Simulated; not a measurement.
**C2H6AlN (SMILES CC#[N+][AlH3-]): the energy to break a bond**

C2H6AlN: 10 atoms, total charge 0, spin state singlet. As SMILES, `CC#[N+][AlH3-]`. The shape was relaxed beforehand at B3LYP/def2-SVP.

```xyz
10

C    -1.0092    1.5586   -1.2281
C    -0.3477    0.5409   -0.4291
N     0.1774   -0.2666    0.2050
Al    1.1117   -1.7008    1.3325
H    -1.5169    2.2790   -0.5690
H    -1.7529    1.0890   -1.8896
H    -0.2673    2.0922   -1.8415
H     0.5485   -3.0089    0.6045
H     0.5054   -1.3363    2.7670
H     2.6339   -1.2980    1.0513
```

Wanted: the dissociation energy of the Al4–N3 bond into singlet AlH3 and singlet C2H3N (shapes relaxed at B3LYP/def2-SVP, no zero-point term). 1 Eh = 2625.50 kJ/mol = 27.2114 eV. Totals in Eh; open shells run unrestricted unless said.

| level | program | C2H6AlN | singlet AlH3 | singlet C2H3N |
| --- | --- | --- | --- | --- |
| HF/def2-SVP | unnamed code | -375.411505 | -243.555859 | -131.824227 |
| B3LYP/def2-SVP | unnamed code | -376.834826 | -244.143266 | -132.654860 |
| CCSD(T)/def2-SVP, 8 core orbitals frozen | unnamed code | -375.978039 | -243.655819 | -132.286234 |

Question: Work out the dissociation energy at each level.

Answer: 
1. HF/def2-SVP: (-243.555859) + (-131.824227) − (-375.411505) = 0.031419 Eh = 82.5 kJ/mol = 0.85 eV.
2. B3LYP/def2-SVP: (-244.143266) + (-132.654860) − (-376.834826) = 0.036700 Eh = 96.4 kJ/mol = 1.00 eV.
3. CCSD(T)/def2-SVP: (-243.655819) + (-132.286234) − (-375.978039) = 0.035986 Eh = 94.5 kJ/mol = 0.98 eV.

The levels span 82 to 96 kJ/mol; no measured value is set beside them. Hartree–Fock lacks the correlation of the bonding electrons, so it comes out low. A fragment with an even electron count was run as a singlet and may have a lower triplet. A bond enthalpy at 298 K also holds the loss of zero-point energy and thermal terms.

Run times: 9 timed runs behind this (inputs of 4 to 10 atoms) needed 0.1 to 6 s of wall time each (median 0.5 s), on one thread of Arm Neoverse V1. Launch command of the longest: `dft run in.yaml --threads 1 --pin off --max-ram 3480MiB --events-out events.jsonl --progress --plain --runs-dir runs`. The hosts were shared, and the program was a development build.
